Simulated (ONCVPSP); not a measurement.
**Logarithmic derivatives: Pu (Z = 94), ONCV**

Pu, optimised norm-conserving Vanderbilt (ONCV), made with ONCVPSP 4.0.1 (PBE, scalar-relativistic). Core [Xe] 4f14 5d10, reference 5f6 6s2 6p6 7s2. Waves: 6s+7s: rc 2.30 bohr, ncon 4, nbas 7, qcut 2.6 1/bohr, 2 projectors; 6p: rc 2.70 bohr, ncon 4, nbas 7, qcut 4.7 1/bohr, 2 projectors, debl 1.1 Ha; d scattering state at 0.02 Ha: rc 2.65 bohr, ncon 4, nbas 9, qcut 3.1 1/bohr, 2 projectors, debl 2.6 Ha; 5f: rc 1.60 bohr, ncon 3, nbas 8, qcut 9.6 1/bohr, 2 projectors, debl 3.5 Ha. Local part: polynomial inside 1.55 bohr (lpopt 1, dvloc0 0 Ha). Core correction: none.

In the d channel the program set the typed energies aside and used 0.050, 2.650 Ha.

The phase is arctan(r·R′/R) of the radial function R(r), unwrapped; energies in Ha, scanned from -3 to 5 Ha. A pole is an energy at which the radial function vanishes at the test radius. The pseudo phase is shifted by a multiple of π to meet the all-electron one at the reference energy, and phase errors are pseudo minus all-electron; the curves can meet again beyond the range given. Levels narrower than the energy grid can be missing from the lists of poles.

**Question.** For each channel, where are the poles, and over which energies does the pseudopotential scatter like the atom?

**Answer.**

```json
{"channel": "s", "radius (bohr)": "2.34", "reference energy (Ha)": "-0.14", "poles, all-electron": "-1.60, 3.47", "poles, pseudo": "-1.60, 1.92, 3.98", "unbroken range about the reference energy with phases within 0.05 rad": "below 1.6", "phase error 1 Ha above the reference energy (rad)": "-0.022"}
{"channel": "p", "radius (bohr)": "2.75", "reference energy (Ha)": "-0.82", "poles, all-electron": "-0.62, 2.90", "poles, pseudo": "-0.62, 2.74, 4.54", "unbroken range about the reference energy with phases within 0.05 rad": "below 3.2", "phase error 1 Ha above the reference energy (rad)": "-0.000"}
{"channel": "d", "radius (bohr)": "2.70", "reference energy (Ha)": "0.05", "poles, all-electron": "0.77, 4.70", "poles, pseudo": "0.77, 4.59", "unbroken range about the reference energy with phases within 0.05 rad": "the whole range", "phase error 1 Ha above the reference energy (rad)": "-0.001"}
{"channel": "f", "radius (bohr)": "1.62", "reference energy (Ha)": "-0.07", "poles, all-electron": "0.86", "poles, pseudo": "0.86", "unbroken range about the reference energy with phases within 0.05 rad": "the whole range", "phase error 1 Ha above the reference energy (rad)": "+0.000"}
```

Note: no bound ghost flagged; GHOST(+) flagged for s at 52.1 eV.

Phases in the s channel:

| E (Ha) | all-electron | pseudo |
| --- | --- | --- |
| -2.98 | 1.262 | 1.261 |
| -2.54 | 1.139 | 1.139 |
| -2.10 | 0.266 | 0.265 |
| -1.66 | -1.525 | -1.525 |
| -1.22 | -1.727 | -1.727 |
| -0.78 | -1.847 | -1.847 |
| -0.34 | -2.002 | -2.002 |
| 0.10 | -2.334 | -2.334 |
| 0.54 | -3.245 | -3.257 |
| 0.98 | -4.098 | -4.121 |
| 1.42 | -4.397 | -4.433 |
| 1.86 | -4.527 | -4.647 |
| 2.30 | -4.601 | -7.628 |
| 2.74 | -4.652 | -7.744 |
| 3.18 | -4.690 | -7.794 |
| 3.62 | -4.723 | -7.830 |
| 4.06 | -4.755 | -7.859 |
| 4.50 | -4.789 | -7.887 |
| 4.94 | -4.831 | -7.915 |

The phases are scanned on a grid, which can step over a narrow ghost, so a range of agreement may be shorter than given.

Cost: the ONCVPSP run behind this took 8.7 s of wall time on one thread (processor not recorded).
